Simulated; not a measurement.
The numbers below are computed, except where a source is named.
Se3+, configuration [Ar] 3d8 4s2 4p1 5s2 (not the ground configuration). Level of theory: Dirac Kohn-Sham, BLYP, spin-unpolarised, spherical densities, finite nucleus; open shells are shared between the two j in proportion to 2j + 1; Fermi nuclear charge, rms radius 4.14 fm (a radial shooting solver on a logarithmic mesh with Libxc functionals).

Spin-orbit splittings of the eigenvalues, e(l+1/2) - e(l-1/2), with zeta = 2 splitting/(2l+1) and mean radii in bohr:

| shell | occ. | splitting (eV) | zeta (eV) | <r> j=l-1/2 | <r> j=l+1/2 |
|---|---|---|---|---|---|
| 2p | 6 | 41.78 | 27.85 | 0.1685 | 0.1722 |
| 3p | 6 | 6.212 | 4.141 | 0.5676 | 0.5772 |
| 3d | 8 | 1.012 | 0.4048 | 0.5823 | 0.5856 |
| 4p | 1 | 0.8697 | 0.5798 | 1.625 | 1.646 |
| 4d | 0 | 0.09971 | 0.03988 | 2.126 | 2.133 |
| 5p | 0 | 0.2170 | 0.1447 | 3.603 | 3.637 |

Cost: the calculation behind this took 0.13 s of wall time on one thread (processor not recorded).
